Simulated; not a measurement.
Reactions of `CB(O)C=O`.

Gas-phase electronic energies from the program, PBE0-D4/def2-TZVP geometries. CBS: MP2 limit from def2 TZ/QZ plus the TZ coupled-cluster correction, frozen cores. This one scheme is used for every species. For Se outer-core shells are correlated without core-valence functions, which leaves a few kJ/mol of doubt a bond. Scalar relativity is left out up to krypton. One conformer a species, not always the lowest.

(1) Order these by ΔE at CCSD(T)/CBS, lowest first. (An estimate is asked.)
A. `CB(O)C=O` + H₂Se → `CB(O)[SeH]` + `C=O`
B. `CB(O)C=O` + `CC1(F)[SiH2][SiH2]1` → `CB(C)C=O` + `OC1(F)[SiH2][SiH2]1`
C. `CB(O)C=O` + `NCC1CO1` → `CB(O)CN` + `O=CC1CO1`
D. `CB(O)C=O` + `CNB(C)[SiH3]` → `O=CB(O)[SiH3]` + `CNB(C)C`
E. `CB(O)C=O` + `[AlH2][NH][SiH3]` → `O=C[N]([AlH2])[SiH3]` + `CBO`
F. `CB(O)C=O` + `O=CO` → `CB(O)O` + `O=CC=O`
G. `CB(O)C=O` + `C=CN[SiH3]` → `C=CN([SiH3])C=O` + `CBO`
H. `CB(O)C=O` + `O[SiH2][SiH3]` → `CB(O)[SiH2][SiH3]` + `O=CO`

Largest T1 diagnostic: 0.016, for `O=CB(O)[SiH3]`.

Answers

(1) F (-0.78 eV), A (-0.58 eV), G (-0.36 eV), E (-0.24 eV), C (-0.07 eV), D (+0.19 eV), H (+0.70 eV), B (+1.89 eV).

Wall-clock times of runs on species here: PBE0-D4/def2-TZVP vibrational analysis (17 runs), 4 s to 4.7 min each. They ran on 2 to 4 threads of various AMD EPYC, Arm Neoverse and Intel Xeon processors (where recorded), plus one NVIDIA H100 GPU for one of the runs. Some shared hosts and GPUs; development build.
